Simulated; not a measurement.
`C[CH2][Ga]([F])[F]` + H₂ → `[F][GaH][F]` + ethane at 400 K and 1 bar (hydrogenolysis of a Ga–C bond).

Computed with an electronic-structure code on PBE0-D4/def2-TZVP structures; ΔE is electronic, products minus reactants. CCSD(T)/CBS is the MP2 limit (def2-TZVPP, def2-QZVPP) plus CCSD(T) − MP2 in def2-TZVPP, frozen cores. This one scheme is used for every species. For Ga outer-core shells are correlated without core-valence functions, which leaves a few kJ/mol of doubt a bond. Scalar relativity is left out up to krypton. One conformer a species, not always the lowest.

```csv
species,CCSD(T)/CBS energy (Eh),H − E (kJ/mol),S (J/(mol·K))
`C[CH2][Ga]([F])[F]`,-2202.73789,214.9,399.9
H₂,-1.17544,38.0,139.0
`[F][GaH][F]`,-2124.20216,47.7,295.6
`CC`,-79.71954,213.5,244.3
```

H − E and S are ideal-gas, rigid-rotor, harmonic terms from PBE0-D4/def2-TZVP, for one conformer and one mirror image of each species. For small species the MP2-based limit differs from directly extrapolated CCSD(T) by up to some mEh (0.8 for H₂); such offsets cancel only in part. 1 Eh = 2625.50 kJ/mol, R = 8.31446 J/(mol·K).

By hand: ΔE, ΔH, ΔS and ΔG.

ΔE = (-2124.20216) + (-79.71954) − (-2202.73789) − (-1.17544) = -0.00837 Eh = -22.0 kJ/mol. Δ(H − E) = 47.7 + 213.5 − 214.9 − 38.0 = 8.3, so ΔH = -13.7 kJ/mol. ΔS = 295.6 + 244.3 − 399.9 − 139.0 = 1.0 J/(mol·K). ΔG = -13.7 − 400 × (1.0)/1000 = -14.1 kJ/mol.

By hand: the equilibrium constant, and the temperature at which ΔG would vanish if ΔH and ΔS stayed fixed.

log₁₀ K = −ΔG/(RT ln 10) = 1.8. ΔH and −TΔS have one sign here, so there is no such temperature. One of them is within its doubt of zero, so this could turn.

The number of gas molecules stays the same, so ΔS is small and ΔH decides. A doubt of 5 kJ/mol in ΔE shifts log₁₀ K by 0.7 here. Other conformers and mirror images would add mixing entropy, several J/(mol·K) or more a flexible species. Modes under 60 cm⁻¹, often nearly free rotors, make the harmonic entropy too high. These are equilibria of isolated gas molecules and say nothing of rates. Largest T1 diagnostic: 0.015 (customary marks: 0.02 for closed shells, 0.045 for open ones).

Wall times of runs on species here (2 to 10 atoms): PBE0-D4/def2-TZVPP single point (4 runs), 0.05 to 3.1 s each on 2 to 4 threads; PBE0-D4/def2-TZVP relaxation (4 runs), 0.15 to 52 s each on 2 to 4 threads; CCSD(T)/def2-TZVPP single point (4 runs), 0.1 s to 3.9 min each on 2 to 4 threads; PBE0-D4/def2-TZVP vibrational analysis (4 runs), 0.15 s to 2.6 min each on 2 to 4 threads; MP2/def2-QZVPP single point, 25 s on 4 threads; CCSD(T)/def2-QZVPP single point (3 runs), 0.15 s to 4.8 min each on 2 to 4 threads. They ran on Arm Neoverse V1 or Arm Neoverse V2 (where recorded). Some hosts were shared, so the times are rough. The program was a development build.
